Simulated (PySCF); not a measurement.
Identify the unknown among the candidates.

All candidates are C7H12O.

| technique | computed result |
| --- | --- |
| Dipole | 2.92 D [PBE0/pcSseg-1] |
| NMR, other nuclei | isotropic shieldings of nuclei other than C and H, by class: -362 (1 O) ppm [GIAO PBE0/pcSseg-1] |
| 1H NMR | chemical shifts (computed TMS as zero) by class: 9.54 (1 H), 2.27 (1 H), 2.22 (1 H), 2.04 (1 H), 1.92 (1 H), 1.90 (1 H), 1.89 (1 H), 1.86 (1 H), 1.81 (1 H), 1.01 (3 H) ppm [GIAO PBE0/pcSseg-1] |
| 13C NMR | chemical shifts (computed TMS as zero) by class: 209.2 (1 C), 60.1 (1 C), 35.1 (1 C), 27.1 (1 C), 25.6 (1 C), 16.7 (1 C), 13.1 (1 C) ppm [GIAO PBE0/pcSseg-1] |
| Rotational structure | rotational constants A, B, C: 3.229, 1.471, 1.092 GHz [GFN2-xTB] |

Gas-phase values; electronic properties from PySCF, density fitting. Levels stand in brackets. The structure is a single GFN2-xTB conformer in the gas phase; no vibrational or solvent corrections. NMR classes are plain means over equivalent atoms (diastereotopic ones count apart unless rotation or inversion swaps them), as if these changed places fast.

Question: Which candidate is it?
A. `C=C1CC[C@@]1(C)OC`
B. `C=C(C)CC(=C)OC`
C. `C[C@@H](C=O)C1CCC1`

Answer: C. It is `C[C@@H](C=O)C1CCC1`. Numbering: `[CH3:1][C@@H:2]([CH:3]=[O:4])[CH:5]1[CH2:6][CH2:7][CH2:8]1`. Its formula, C7H12O, gives 2 degrees of unsaturation: 1 ring and 1 π bond in the structure found. 7 carbons fall into 7 classes; from least to most shielded: aldehyde carbon [C3] (209.2 ppm), sp3 carbon next to a carbonyl [C2] (60.1 ppm), four-membered-ring carbon [C5] (35.1 ppm), four-membered-ring carbon [C6] (27.1 ppm), four-membered-ring carbon [C8] (25.6 ppm), four-membered-ring carbon [C7] (16.7 ppm), methyl carbon [C1] (13.1 ppm). Hydrogen classes from least to most shielded: 1 H on an aldehyde carbon, C3 (9.54 ppm), 1 H on a four-membered-ring carbon, C6 (2.27 ppm), 1 H on a four-membered-ring carbon, C5 (2.22 ppm), 1 H on a four-membered-ring carbon, C7 (2.04 ppm), 1 H on a four-membered-ring carbon, C8 (1.92 ppm), 1 H on a four-membered-ring carbon, C8 (1.90 ppm), 1 H on a four-membered-ring carbon, C7 (1.89 ppm), 1 H on an sp3 carbon next to a carbonyl, C2 (1.86 ppm), 1 H on a four-membered-ring carbon, C6 (1.81 ppm), 3 H on a methyl carbon, C1 (1.01 ppm). The other shieldings belong to: -362 ppm, aldehyde oxygen [O4]. The optimised geometry has point group C1 and is an asymmetric top.

The others, at the same levels:
- `C=C(C)CC(=C)OC` fails: its computed 13C shifts are 174.3 (1 C), 156.2 (1 C), 115.8 (1 C), 84.6 (1 C), 55.7 (1 C), 49.0 (1 C), 25.0 (1 C) ppm, 1H shifts are 5.02 (1 H), 4.98 (1 H), 4.17 (1 H), 3.89 (1 H), 3.68 (3 H), 2.75 (2 H), 1.92 (3 H) ppm and rotational constant A is 3.496 GHz (against 3.229 GHz).
- `C=C1CC[C@@]1(C)OC` fails: its computed 13C shifts are 160.0 (1 C), 116.5 (1 C), 82.2 (1 C), 52.0 (1 C), 34.6 (1 C), 25.5 (1 C), 22.7 (1 C) ppm, 1H shifts are 5.39 (1 H), 5.38 (1 H), 3.48 (3 H), 2.80 (1 H), 2.49 (1 H), 2.18 (1 H), 1.92 (1 H), 1.28 (3 H) ppm and rotational constant A is 2.617 GHz (against 3.229 GHz).

Each candidate is one conformer, not necessarily the lowest. Dipoles, sizes and rotational constants follow the conformer. The torsions of the flexible species, by atom-mapped SMILES:
- `[CH3:1][C@@H:2]([CH:3]=[O:4])[CH:5]1[CH2:6][CH2:7][CH2:8]1`: C1–C2–C3–O4 -130°, C1–C2–C5–C6 70°
- `[CH2:1]=[C:2]([CH3:3])[CH2:4][C:5](=[CH2:6])[O:7][CH3:8]`: C1–C2–C4–C5 -106°, C2–C4–C5–C6 87°, C4–C5–O7–C8 177°
- `[CH2:1]=[C:2]1[CH2:3][CH2:4][C@@:5]1([CH3:6])[O:7][CH3:8]`: C4–C5–O7–C8 160°

Time and hardware: 3 timed runs behind this (PBE0/pcSseg-1 NMR shielding; inputs of 20 atoms) took 25 to 67 s of wall time each, on one thread (processor not recorded).
